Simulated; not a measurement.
Values are calculated unless marked as measured or tabulated.
Correlation energies from several functionals, in hartree. Species: Og [Rn] 5f14 6d10 7s2 7p6; Hg2+ [Xe] 4f14 5d10; Ge3+ [Ar] 3d10 4s1; Rg [Rn] 5f14 6d10 7s1; Be3+ 1s1. Code: a radial shooting solver on a logarithmic mesh with Libxc functionals. Model: non-relativistic Kohn-Sham, PBE, spin-polarised, spherical densities, point nucleus. Every spin shell is full or empty, so the densities are truly spherical. Functionals are evaluated on that one density, not self-consistently.

| functional | Og | Hg2+ | Ge3+ | Rg | Be3+ |
|---|---|---|---|---|---|
| PW92 | -12.886 | -8.2430 | -2.7115 | -12.087 | -0.037695 |
| PZ | -12.908 | -8.2494 | -2.7070 | -12.103 | -0.037855 |
| Wigner | -6.4050 | -4.2436 | -1.5365 | -6.0209 | 0 |
| Chachiyo | -12.761 | -8.1536 | -2.6722 | -11.967 | -0.037297 |
| PBE | -7.8584 | -4.8577 | -1.4261 | -7.3495 | -0.0061850 |
| P86 | -8.7845 | -5.4485 | -1.6166 | -8.2115 | 0.0048205 |
| PW91 | -8.3903 | -5.2103 | -1.5522 | -7.8488 | -0.0080322 |
| AM05 | -12.236 | -7.7715 | -2.5032 | -11.469 | -0.032907 |
| revTPSS | -7.9072 | -4.8938 | -1.4472 | -7.3933 | 0 |
| r2SCAN | -7.9113 | -4.8896 | -1.4399 | -7.4001 | 0 |

Timing: 5 timed runs behind this took 0.14 to 0.66 s of wall time each (median 0.44 s), on one thread (processor not recorded).
